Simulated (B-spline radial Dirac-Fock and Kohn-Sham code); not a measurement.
**Relativistic shifts of the levels of Np⁵⁴⁺**

System: the Np⁵⁴⁺ ion in the configuration [Kr] 4d3.

Both columns are ΔSCF binding energies of the configuration average from a radial atomic solver: non-relativistic Hartree-Fock with a point nucleus, and Dirac-Fock with a finite nucleus and the Coulomb interaction alone, averaged over the two j levels with weights 2j+1.

```tsv
shell	Hartree-Fock (eV)	Dirac-Fock (eV)	shift (eV)	shift (%)
1s	106258.7	122387.9	+16129.17	+15.18
2s	20998.3	25486.6	+4488.38	+21.38
2p	20395.2	21963.8	+1568.62	+7.69
3s	7394.5	8609.0	+1214.44	+16.42
3p	7109.3	7595.2	+486.00	+6.84
3d	6589.1	6589.3	+0.15	0.00
4s	3567.5	3991.8	+424.31	+11.89
4p	3427.1	3607.0	+179.94	+5.25
4d	3203.4	3222.1	+18.73	+0.58
```

Relativity binds 1s, 2s, 2p, 3s, 3p, 3d, 4s, 4p, 4d more strongly, among those listed most of all 2s in relative terms.

Values without a named source are computed, but for edge energies of neutral atoms, which are taken from tables.
